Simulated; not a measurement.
The numbers below are computed, except where a source is named.
All-electron atom: No41+ in [Kr] 4d10 4f14 5s1 (the NIST ground configuration). Code: a radial shooting solver on a logarithmic mesh with Libxc functionals. Model: scalar-relativistic Kohn-Sham, PBE, spin-polarised, spherical densities, finite nucleus; open shells are filled with parallel spins first (spin-orbit coupling, left out, can overturn this in heavy ions); Fermi nuclear charge, rms radius 5.9 fm (estimated from 0.836 A^(1/3) + 0.57 fm).

X-ray form factor f0, the Fourier transform of the density (f0(0) = 61):

sin(theta)/lambda (1/angstrom),f0 (electrons)
0.05,60.933
0.1,60.731
0.15,60.398
0.2,59.937
0.25,59.351
0.3,58.647
0.4,56.911
0.5,54.795
0.6,52.371
0.8,46.918
1,41.171
1.25,34.340
1.5,28.479
2,20.358

The calculation behind this took 0.24 s of wall time on one thread (processor not recorded).
